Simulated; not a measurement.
Reaction (ligand exchange at the Sc–O bond): `C[O][Sc]([NH2])[NH2]` + NH₃ → `[NH2][Sc]([NH2])[NH2]` + CH₃OH

Program: an electronic-structure code. Geometries: PBE0-D4/def2-TZVP. ΔE: electronic, gas phase. CBS: MP2 limit from def2 TZ/QZ plus the TZ coupled-cluster correction, frozen cores. This one scheme is used for every species. For Sc outer-core shells are correlated without core-valence functions, which leaves a few kJ/mol of doubt a bond. Scalar relativity is left out up to krypton. One conformer a species, not always the lowest.

```
             level  ΔE (eV)
CCSD(T)/def2-TZVPP     0.89
SCS-MP2/def2-QZVPP     0.90
```

(1) What does CCSD(T)/CBS give? (Estimate.)

Largest T1 diagnostic among the species: 0.015.

Results:

(1) The program gave: +0.89 eV. The listed levels differ from it by 0.00, 0.01 eV.

Leaving LDA and LC-ωPBE aside and taking each functional with its dispersion term where it has one, the values, not all of them listed here, spread over 0.07 eV, from revPBE-D4 to CAM-B3LYP-D4. LDA lies +0.04 eV from PBE without D4. At CCSD(T), def2-SVP lies +0.24 eV from the extrapolated value and def2-TZVPP −0.00 eV.

CCSD(T)/CBS has its own doubt, a few kJ/mol and more with outer-core shells, so smaller differences from it don't rank the levels.

Wall times of runs on species here (4 to 12 atoms): revPBE-D4/def2-TZVPP single point (4 runs), 0.56 to 2.7 s each; PBE0-D4/def2-TZVP vibrational analysis (4 runs), 7.5 s to 3.5 min each. They ran on 2 to 4 threads of various AMD EPYC and Arm Neoverse processors (where recorded). Some hosts were shared, and the program was a development build.
